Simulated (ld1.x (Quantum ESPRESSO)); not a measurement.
An odd input for ld1.x (Quantum ESPRESSO) 7.5 (polonium (Po))

Command:

```bash
ld1.x < Po.in > Po.out
```

Input:

```
&input
   title='Po', zed=84., rel=1, dft='PZ', iswitch=3,
   config='[Xe] 4f14 5d10 6s2 6p3.5',
   nld=3, rlderiv=1.95, eminld=-15.0, emaxld=5.0, deld=0.04
 /
 &inputp
   pseudotype=3, tm=.true., lloc=-1, rcloc=1.55,
   nlcc=.false.,
   which_augfun='PSQ', rmatch_augfun=0.10,
   file_pseudopw='Po.UPF', file_wfcaegen='ae.wfc', file_wfcncgen='nc.wfc', file_beta='beta', file_chi='chi', file_wfcusgen='us.wfc'
 /
6
5S  1  0   2.00   0.00  1.05  1.15  0.0
6S  2  0   2.00   0.00  1.05  1.15  0.0
5P  2  1   6.00   0.00  1.30  1.80  0.0
6P  3  1   3.50   0.00  1.30  1.80  0.0
5D  3  2  10.00   0.00  1.00  1.35  0.0
5D  3  2   0.00  -1.75  1.00  1.35  0.0
 &test
   configts(1)='5s2 5p6 5d10 6s2 6p3.5'
 /
```

This is an input that runs to its end, with one change: augmentation radius set to 0.10 bohr. The unchanged file is no sound one. The ghost test of this file was not conclusive. Its overlap operator is not positive definite in a basis up to 400 Ry (lowest eigenvalue s -1.11), so the file is unfit for use: the generalised eigenproblem breaks down once the basis is large enough, and its test numbers describe a broken file.

**Question.** How does the run end?

**Answer.** The program stops during the generation: "compute_q_3bess: problem with the q_i coefficients". Messages: qmax not found.

```
      Wfc-us  5D rcutus= 1.342  Estimated cut-off energy=    64.61 Ry
      Wfc-us  5D rcutus= 1.342  Estimated cut-off energy=    68.06 Ry

     Message from routine find_qi:
     qmax not found

 %%%%%%%%%%%%%%%%%%%%%%%%%%%%%%%%%%%%%%%%%%%%%%%%%%%%%%%%%%%%%%%%%%%%%%%%%%%%%%
     Error in routine compute_q_3bess (1):
     problem with the q_i coefficients
 %%%%%%%%%%%%%%%%%%%%%%%%%%%%%%%%%%%%%%%%%%%%%%%%%%%%%%%%%%%%%%%%%%%%%%%%%%%%%%

     stopping ...
```

Time and hardware: of two timed runs behind this (1 unconverged or failed), the shorter lasted 0.18 s of wall time and the longer 7.5 s, on one thread (processor not recorded).
